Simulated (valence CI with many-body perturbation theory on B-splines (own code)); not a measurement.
Level structure of Ac LXXVII

Computed by configuration interaction combined with many-body perturbation theory (CI+MBPT): three valence electrons over a frozen Dirac-Fock core [Ne], a basis of 11 s, 11 p, 10 d, 8 f, 5 g, 2 h functions for each j, with the one-electron correlation potential Σ1, the two-electron term Σ2, the three-electron term Σ3, Breit, model QED; selected CI, second order for the rest, scaled by the run's own slope (own B-spline code, finite nucleus).

No measured spectrum was set against this ion. As an estimate, large intervals hold to a few tenths of a per cent, small ones and those within an open d or f shell to about a per cent.

Levels 46 to 90 of 156, with energies above the lowest level, (3s^2 3p1/2) J=1/2. "Leading %" is the weight of the configuration and term that name the level; weights of strongly mixed levels are sums over their largest components and can fall short. In the jj column 3d3/2^4 stands for four electrons in 3d with j = 3/2.

| No. | Configuration | Term | J | E (× 10³ cm⁻¹) | Leading % | Second component | Leading jj |
| --- | --- | --- | --- | --- | --- | --- | --- |
| 46 | 3p2 3d | 2D | 3/2 | 20402 | 25 | 21 % 3s 3d2 4F | 3p1/2 3p3/2 3d3/2 (65 %) |
| 47 | 3p2 3d | 2D | 5/2 | 20418 | 26 | 23 % 3p2 3d 4F | 3p1/2 3p3/2 3d3/2 (80 %) |
| 48 | 3p2 3d | 2P | 1/2 | 20459 | 28 | 28 % 3p2 3d 4P | 3p1/2 3p3/2 3d3/2 (80 %) |
| 49 | 3s 3d2 | 4F | 3/2 | 20644 | 52 | 15 % 3p2 3d 2D | 3s 3d3/2^2 (63 %) |
| 50 | 3s 3d2 | 4F | 5/2 | 20796 | 32 | 20 % 3s 3d2 2D | 3s 3d3/2^2 (70 %) |
| 51 | 3s 3d2 | 4P | 1/2 | 20985 | 46 | 27 % 3s 3d2 2S | 3s 3d3/2^2 (79 %) |
| 52 | 3p2 3d | 4D | 7/2 | 21659 | 48 | 31 % 3p2 3d 4F | 3p1/2 3p3/2 3d5/2 (96 %) |
| 53 | 3p2 3d | 2G | 9/2 | 21720 | 57 | 30 % 3p2 3d 4F | 3p1/2 3p3/2 3d5/2 (87 %) |
| 54 | 3p2 3d | 2P | 3/2 | 21774 | 51 | 20 % 3p2 3d 4P | 3p1/2 3p3/2 3d5/2 (93 %) |
| 55 | 3p2 3d | 2D | 5/2 | 21807 | 46 | 18 % 3p2 3d 2F | 3p1/2 3p3/2 3d5/2 (87 %) |
| 56 | 3p2 3d | 2F | 7/2 | 21910 | 41 | 23 % 3s 3d2 4F | 3p1/2 3p3/2 3d5/2 (65 %) |
| 57 | 3p2 3d | 4P | 5/2 | 21948 | 44 | 26 % 3p2 3d 2F | 3p1/2 3p3/2 3d5/2 (93 %) |
| 58 | 3p2 3d | 2P | 1/2 | 22047 | 41 | 34 % 3p2 3d 2S | 3p1/2 3p3/2 3d5/2 (79 %) |
| 59 | 3p2 3d | 2D | 3/2 | 22096 | 55 | 14 % 3p2 3d 4D | 3p1/2 3p3/2 3d5/2 (88 %) |
| 60 | 3s 3d2 | 4F | 5/2 | 22130 | 54 | 22 % 3s 3d2 4P | 3s 3d3/2 3d5/2 (98 %) |
| 61 | 3s 3d2 | 4F | 7/2 | 22164 | 60 | 19 % 3p2 3d 2F | 3s 3d3/2 3d5/2 (71 %) |
| 62 | 3p 3d2 | 4G° | 5/2 | 22167 | 51 | 37 % 3p 3d2 2F° | 3p1/2 3d3/2^2 (100 %) |
| 63 | 3s 3d2 | 4P | 3/2 | 22200 | 81 | 10 % 3s 3d2 2D | 3s 3d3/2 3d5/2 (99 %) |
| 64 | 3s 3d2 | 2G | 9/2 | 22316 | 61 | 27 % 3s 3d2 4F | 3s 3d3/2 3d5/2 (86 %) |
| 65 | 3s 3d2 | 2G | 7/2 | 22384 | 67 | 22 % 3s 3d2 2F | 3s 3d3/2 3d5/2 (90 %) |
| 66 | 3s 3d2 | 2F | 5/2 | 22386 | 45 | 28 % 3s 3d2 4P | 3s 3d3/2 3d5/2 (81 %) |
| 67 | 3s 3d2 | 2P | 3/2 | 22456 | 37 | 25 % 3s 3d2 2D | 3s 3d3/2 3d5/2 (81 %) |
| 68 | 3s 3d2 | 2P | 1/2 | 22547 | 52 | 25 % 3s 3d2 4P | 3s 3d3/2 3d5/2 (77 %) |
| 69 | 3p 3d2 | 2P° | 1/2 | 22621 | 48 | 37 % 3p 3d2 4D° | 3p1/2 3d3/2^2 (99 %) |
| 70 | 3p 3d2 | 2D° | 3/2 | 22624 | 42 | 33 % 3p 3d2 4F° | 3p1/2 3d3/2^2 (99 %) |
| 71 | 3s 3d2 | 4F | 9/2 | 23651 | 72 | 28 % 3s 3d2 2G | 3s 3d5/2^2 (99 %) |
| 72 | 3s 3d2 | 2D | 5/2 | 23807 | 50 | 41 % 3s 3d2 4P | 3s 3d5/2^2 (99 %) |
| 73 | 3p 3d2 | 4G° | 7/2 | 23822 | 54 | 16 % 3p 3d2 2G° | 3p1/2 3d3/2 3d5/2 (100 %) |
| 74 | 3p 3d2 | 2D° | 5/2 | 23854 | 24 | 23 % 3p 3d2 4F° | 3p1/2 3d3/2 3d5/2 (100 %) |
| 75 | 3s 3d2 | 2F | 7/2 | 23890 | 64 | 20 % 3s 3d2 2G | 3s 3d5/2^2 (96 %) |
| 76 | 3p 3d2 | 4D° | 3/2 | 23923 | 41 | 19 % 3p 3d2 2D° | 3p1/2 3d3/2 3d5/2 (100 %) |
| 77 | 3s 3d2 | 2P | 3/2 | 23950 | 46 | 41 % 3s 3d2 2D | 3s 3d5/2^2 (96 %) |
| 78 | 3p 3d2 | 4P° | 1/2 | 23956 | 50 | 28 % 3p 3d2 4D° | 3p1/2 3d3/2 3d5/2 (100 %) |
| 79 | 3p 3d2 | 2H° | 9/2 | 23973 | 55 | 31 % 3p 3d2 2G° | 3p1/2 3d3/2 3d5/2 (100 %) |
| 80 | 3s 3d2 | 2S | 1/2 | 24140 | 64 | 19 % 3s 3d2 4P | 3s 3d5/2^2 (98 %) |
| 81 | 3p 3d2 | 4D° | 5/2 | 24225 | 28 | 16 % 3p 3d2 4F° | 3p1/2 3d3/2 3d5/2 (100 %) |
| 82 | 3p 3d2 | 2F° | 7/2 | 24280 | 49 | 29 % 3p 3d2 2G° | 3p1/2 3d3/2 3d5/2 (99 %) |
| 83 | 3p 3d2 | 2P° | 3/2 | 24337 | 33 | 24 % 3p 3d2 4D° | 3p1/2 3d3/2 3d5/2 (99 %) |
| 84 | 3p3 | 2P° | 3/2 | 25541 | 50 | 28 % 3p3 2D° | 3p3/2^3 (99 %) |
| 85 | 3p 3d2 | 4D° | 7/2 | 25583 | 40 | 29 % 3p 3d2 2F° | 3p1/2 3d5/2^2 (100 %) |
| 86 | 3p 3d2 | 2G° | 9/2 | 25640 | 35 | 27 % 3p 3d2 4G° | 3p1/2 3d5/2^2 (99 %) |
| 87 | 3p 3d2 | 2P° | 3/2 | 25703 | 30 | 24 % 3p 3d2 2D° | 3p1/2 3d5/2^2 (100 %) |
| 88 | 3p 3d2 | 2F° | 5/2 | 25735 | 39 | 28 % 3p 3d2 2D° | 3p1/2 3d5/2^2 (100 %) |
| 89 | 3p 3d2 | 2P° | 1/2 | 25998 | 71 | 21 % 3p 3d2 4D° | 3p1/2 3d5/2^2 (99 %) |
| 90 | 3p2 3d | 2D | 3/2 | 27512 | 32 | 26 % 3p2 3d 4P | 3p3/2^2 3d3/2 (100 %) |

The calculation behind this took 70 s (wall time) on one thread of Intel Xeon Platinum 8488C (Sapphire Rapids). The host was shared with other jobs.
